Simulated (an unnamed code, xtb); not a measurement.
Two isomers of CH8N2Si3

Structure a is `N#C[SiH2][Si@@H](N)[SiH3]`, a singlet and structure b is `N#C[Si@@H](N)[SiH2][SiH3]`, a singlet. Both are isolated molecules in the gas phase, relaxed with r2SCAN-D4/def2-SVP; each stands in its lowest conformer found.

a (Å):

```yaml
atoms:
  - { symbol: C, position_ang: [-2.0088, 3.0358, -0.6869] }
  - { symbol: N, position_ang: [-1.5065, 3.9630, -1.1853] }
  - { symbol: N, position_ang: [-0.6106, 0.3046, -2.2183] }
  - { symbol: Si, position_ang: [-2.6627, 1.4393, 0.0181] }
  - { symbol: Si, position_ang: [-0.9504, -0.0733, -0.5536] }
  - { symbol: Si, position_ang: [0.7999, 0.2040, 1.0077] }
  - { symbol: H, position_ang: [-2.8566, 1.6498, 1.4821] }
  - { symbol: H, position_ang: [-3.9746, 1.1836, -0.6425] }
  - { symbol: H, position_ang: [-1.4598, -1.4786, -0.4750] }
  - { symbol: H, position_ang: [-0.4018, 1.2742, -2.4488] }
  - { symbol: H, position_ang: [-0.0099, -0.3176, -2.7535] }
  - { symbol: H, position_ang: [1.9733, -0.6551, 0.6531] }
  - { symbol: H, position_ang: [0.3393, -0.1588, 2.3855] }
  - { symbol: H, position_ang: [1.2453, 1.6322, 1.0138] }
```

b (Å):

```xyz
14

C     0.8876    0.2209   -2.4718
N     1.2683   -0.3867   -3.3922
N    -1.3961    1.6632   -1.1135
Si    0.2302    1.1178   -0.9549
Si    0.4456   -0.4438    0.7806
Si    2.5406   -1.4926    0.6286
H     1.1252    2.2984   -0.8039
H    -2.1560    0.9902   -1.0795
H    -1.6173    2.4231   -1.7516
H    -0.6525   -1.4527    0.6325
H     0.2763    0.2523    2.0948
H     3.6134   -0.4521    0.6195
H     2.6088   -2.2846   -0.6340
H     2.7529   -2.3972    1.7990
```

**Question.** Estimate E(b) − E(a) at the level CCSD(T)/def2-SVP + ΔMP2/def2-TZVPP.

**Answer.** Calculated at CCSD(T)/def2-SVP + ΔMP2/def2-TZVPP: E(b) − E(a) = −4.0 kcal/mol, so structure b lies lower.

How the difference moves with the method:

| level | geometry | E(b) − E(a) (kcal/mol) | departure from the last row (kcal/mol) | job, with rough time for the two |
| --- | --- | --- | --- | --- |
| r2SCAN-D4/def2-SVP | r2SCAN-D4/def2-SVP | −4.2 | −0.2 | optimisation, 3 min |
| HF/def2-SVP | r2SCAN-D4/def2-SVP | −5.2 | −1.1 | part of the CCSD(T) run |
| MP2/def2-SVP | r2SCAN-D4/def2-SVP | −4.9 | −0.9 | part of the CCSD(T) run |
| CCSD(T)/def2-SVP | r2SCAN-D4/def2-SVP | −4.7 | −0.6 | single point |
| CCSD(T)/def2-SVP + ΔMP2/def2-TZVPP | r2SCAN-D4/def2-SVP | −4.0 |  | single point, 68 s |

As drawn, both hold the same kinds of bond in the same numbers.

None of the levels shown reverses the order. The largest departure from CCSD(T)/def2-SVP + ΔMP2/def2-TZVPP is that of HF/def2-SVP, 1.1 kcal/mol. Levels run at GFN2-xTB geometries aren't shown. The last row adds to CCSD(T) the change of the MP2 difference between the two basis sets, here +0.6 kcal/mol.

With thermal terms from frequencies at re-optimised GFN2-xTB minima (ideal gas, soft modes damped towards free rotors, one conformer each, 298.15 K, 1 atm): on the last row, ΔE + ΔZPE = −4.1, ΔH = −4.0, ΔG = −4.6 kcal/mol.

The correlated steps freeze 18 core orbitals. Codes used: unnamed code, xtb 6.7.1; the last row on 2 threads of Intel(R) Xeon(R) Platinum 8375C CPU @ 2.90GHz (Ice Lake) on a shared host.
